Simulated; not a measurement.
The numbers below are computed, except where a source is named.
The xenon ion Xe4+, configuration [Kr] 4d10 5s2 5p1 6p1 (not the ground configuration).

Code: a radial shooting solver on a logarithmic mesh with Libxc functionals. Model: scalar-relativistic Kohn-Sham, SOGGA, spin-polarised, spherical densities, point nucleus; open shells are filled with parallel spins first (spin-orbit coupling, left out, can overturn this in heavy ions).

Energy parts (hartree):
part                        energy
total                  -7438.89970
kinetic                 7823.09185
electron-nucleus      -17912.96252
Hartree                 2832.35999
exchange-correlation    -181.38902

Orbitals (lengths in bohr, moments of r in powers of bohr; <r^-3> diverges for s and p1/2):
orbital,occ.,eigenvalue (hartree),<r^-3>,<r>
1s up,1,-1264.579,-,0.02666
1s down,1,-1264.577,-,0.02666
2s up,1,-198.4821,-,0.1146
2s down,1,-198.4807,-,0.1146
2p up,3,-178.3279,6167,0.1003
2p down,3,-178.3257,6167,0.1003
3s up,1,-42.15184,-,0.3065
3s down,1,-42.14945,-,0.3065
3p up,3,-35.64270,1190,0.3045
3p down,3,-35.64001,1190,0.3045
3d up,5,-25.98388,164.0,0.2809
3d down,5,-25.98134,164.0,0.2809
4s up,1,-9.18959,-,0.7160
4s down,1,-9.18411,-,0.7158
4p up,3,-7.12438,239.4,0.7634
4p down,3,-7.11829,239.5,0.7629
4d up,5,-4.10848,25.68,0.8687
4d down,5,-4.09877,25.78,0.8662
5s up,1,-2.45253,-,1.680
5s down,1,-2.40012,-,1.676
5p up,1,-1.92157,39.31,1.892
5p down,0,-1.86649,39.53,1.893
6p up,1,-0.88467,10.97,3.830

The highest occupied level is 6p up at -24.073 eV. The configuration is held as typed, so some empty levels lie below it. Summed over all electrons, <r^2> = 42.33 bohr^2, which gives a Langevin (diamagnetic) susceptibility term of -33.5 x 10^-6 cm^3/mol.

The calculation behind this needed 0.25 s (wall time) on one thread (processor not recorded).
